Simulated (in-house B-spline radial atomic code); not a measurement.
Successive ionisation energies of neptunium; each step leads to the configuration of the next row (after the last: [Kr] 4d10 4f14 5s2 5p3). NIST's values go from ground level to ground level; the uncertainty of those that are theory runs from under 0.1 % in few-electron ions to several per cent in heavy many-electron ones. Computed with a radial B-spline atomic code at the basis-set limit: non-relativistic Hartree-Fock, average of the configuration, point nuclei.

This level leaves out relativity, spin-orbit splitting included, which matters for heavy ions.

```csv
ion,configuration,ionisation energy (eV),tabulated value (eV),computed minus tabulated (eV),highest orbital,largest mean radius (bohr)
Np11+,[Xe] 4f14 5d10 6s2 6p2,163.3,179,-15.7,6p,1.5231
Np12+,[Xe] 4f14 5d10 6s2 6p1,178.4,196,-17.6,6p,1.5021
Np13+,[Xe] 4f14 5d10 6s2,210.7,233,-22.3,6s,1.4071
Np14+,[Xe] 4f14 5d10 6s1,227.8,252,-24.2,6s,1.3889
Np15+,[Xe] 4f14 5d10,363.0,355,8.0,5d,0.81895
Np16+,[Xe] 4f14 5d9,390.0,382,8.0,5d,0.8099
Np17+,[Xe] 4f14 5d8,417.5,408,9.5,5d,0.80154
Np18+,[Xe] 4f14 5d7,445.4,438,7.4,5d,0.79346
Np19+,[Xe] 4f14 5d6,473.7,466,7.7,5d,0.78563
Np20+,[Xe] 4f14 5d5,502.5,495,7.5,5d,0.77803
Np21+,[Xe] 4f14 5d4,531.6,535,-3.4,5d,0.77066
Np22+,[Xe] 4f14 5d3,561.2,565,-3.8,5d,0.7635
Np23+,[Xe] 4f14 5d2,591.2,596,-4.8,5d,0.75653
Np24+,[Xe] 4f14 5d1,621.5,626,-4.5,5d,0.74974
Np25+,[Xe] 4f14,752.3,770,-17.7,5p,0.70867
Np26+,[Kr] 4d10 4f14 5s2 5p5,784.3,810,-25.7,5p,0.70345
Np27+,[Kr] 4d10 4f14 5s2 5p4,816.7,850,-33.3,5p,0.69873
```

**Question.** Where is the largest jump?

**Answer.** From Np14+ to Np15+, by a factor of 1.59 (227.85 to 362.99 eV); the highest orbital goes from 6s to 5d.

Cost: 18 timed runs behind this took 0.06 to 0.26 s of wall time each (median 0.11 s), on one thread (processor not recorded).
